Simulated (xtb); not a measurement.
xtb input (GFN2-xTB):

```bash
xtb mol.xyz --gfn 2 --sp --chrg -1 --uhf 0
```
mol.xyz:
```
10

C     -1.97723565     0.19290964     0.37995491
C     -0.68865013     0.60227504    -0.26283132
C      0.47066605    -0.10075517    -0.04994972
O      0.70081760    -1.12426625     0.64511093
O      1.61516907     0.42061896    -0.73738613
H     -2.41028913     0.95988551     1.04632939
H     -1.80044018    -0.69677299     0.99027984
H     -2.77617883    -0.06280368    -0.33847585
H     -0.66077050     1.46979809    -0.91086996
H      2.29110372    -0.20750571    -0.45210502
```

End of the output:

```
         :::::::::::::::::::::::::::::::::::::::::::::::::::::
         ::                     SUMMARY                     ::
         :::::::::::::::::::::::::::::::::::::::::::::::::::::
         :: total energy             -17.284905301316 Eh    ::
         :: gradient norm              0.025777961729 Eh/a0 ::
         :: HOMO-LUMO gap              4.810850205692 eV    ::
         ::.................................................::
         :: SCC energy               -17.450303960562 Eh    ::
         :: -> isotropic ES            0.199742733113 Eh    ::
         :: -> anisotropic ES          0.006369419680 Eh    ::
         :: -> anisotropic XC          0.000134515800 Eh    ::
         :: -> dispersion             -0.005383251705 Eh    ::
         :: repulsion energy           0.165398659246 Eh    ::
         :: add. restraining           0.000000000000 Eh    ::
         :: total charge              -1.000000000000 e     ::
         :::::::::::::::::::::::::::::::::::::::::::::::::::::

           -------------------------------------------------
          |                Property Printout                |
           -------------------------------------------------

    * Orbital Energies and Occupations

         #    Occupation            Energy/Eh            Energy/eV
      -------------------------------------------------------------
         1        2.0000           -0.4896319             -13.3236
       ...           ...                  ...                  ...
         3        2.0000           -0.4103258             -11.1655
         4        2.0000           -0.3958951             -10.7729
         5        2.0000           -0.3472240              -9.4484
         6        2.0000           -0.3373632              -9.1801
         7        2.0000           -0.3111596              -8.4671
         8        2.0000           -0.3045460              -8.2871
         9        2.0000           -0.2920987              -7.9484
        10        2.0000           -0.2765776              -7.5261
        11        2.0000           -0.2533026              -6.8927
        12        2.0000           -0.2325846              -6.3289
        13        2.0000           -0.2147205              -5.8428
        14        2.0000           -0.1577278              -4.2920
        15        2.0000           -0.1074708              -2.9244 (HOMO)
        16                          0.0693247               1.8864 (LUMO)
        17                          0.2588457               7.0436
        18                          0.3379846               9.1970
        19                          0.3411428               9.2830
        20                          0.3560258               9.6880
        21                          0.3681227              10.0171
        22                          0.3891201              10.5885
        23                          0.4631932              12.6041
        24                          0.6635118              18.0551
        25                          0.8464007              23.0317
      -------------------------------------------------------------
                  HL-Gap            0.1767955 Eh            4.8109 eV
             Fermi-level           -0.0190731 Eh           -0.5190 eV

     #   Z          covCN         q      C6AA      α(0)
     1   6 C        3.750    -0.056    21.649     6.636
     2   6 C        2.885    -0.198    33.213     9.448
     3   6 C        2.687     0.278    22.301     7.728
     4   8 O        0.856    -0.658    27.588     7.042
     5   8 O        1.654    -0.525    23.438     6.535
     6   1 H        0.923    -0.035     3.742     3.025
     7   1 H        0.924     0.012     2.857     2.643
     8   1 H        0.923    -0.035     3.742     3.025
     9   1 H        0.925    -0.051     4.104     3.168
    10   1 H        0.805     0.268     0.827     1.428

 Mol. C6AA /au·bohr⁶  :       1129.624996
 Mol. C8AA /au·bohr⁸  :      24265.533683
 Mol. α(0) /au        :         50.679944

Wiberg/Mayer (AO) data.
largest (>0.10) Wiberg bond orders for each atom

 ---------------------------------------------------------------------------
     #   Z sym  total        # sym  WBO       # sym  WBO       # sym  WBO
 ---------------------------------------------------------------------------
     1   6 C    3.987 --     2 C    1.027     7 H    0.987     6 H    0.977
                             8 H    0.977
     2   6 C    3.822 --     3 C    1.552     1 C    1.027     9 H    0.972
                             4 O    0.210
     3   6 C    3.912 --     2 C    1.552     4 O    1.420     5 O    0.906
     4   8 O    1.752 --     3 C    1.420     2 C    0.210
     5   8 O    1.967 --    10 H    0.909     3 C    0.906
     6   1 H    0.999 --     1 C    0.977
     7   1 H    1.000 --     1 C    0.987
     8   1 H    0.999 --     1 C    0.977
     9   1 H    0.997 --     2 C    0.972
    10   1 H    0.928 --     5 O    0.909
 ---------------------------------------------------------------------------

Topologies differ in total number of bonds
Writing topology from bond orders to xtbtopo.mol

molecular dipole:
                 x           y           z       tot (Debye)
 q only:       -0.237       0.362      -0.205
   full:       -0.273       0.395      -0.220       1.343
molecular quadrupole (traceless):
                xx          xy          yy          xz          yz          zz
 q only:       -0.487       1.412      -1.153       0.289       3.842       1.641
  q+dip:        1.311       0.344      -2.030       0.498       4.481       0.719
   full:        1.304       0.664      -2.137       0.297       4.567       0.833

           -------------------------------------------------
          | TOTAL ENERGY              -17.284905301316 Eh   |
          | GRADIENT NORM               0.025777961729 Eh/α |
          | HOMO-LUMO GAP               4.810850205692 eV   |
           -------------------------------------------------

------------------------------------------------------------------------
------------------------------------------------------------------------
 total:
 SCF:
Note: The following floating-point exceptions are signalling: IEEE_UNDERFLOW_FLAG IEEE_DENORMAL
normal termination of xtb
```
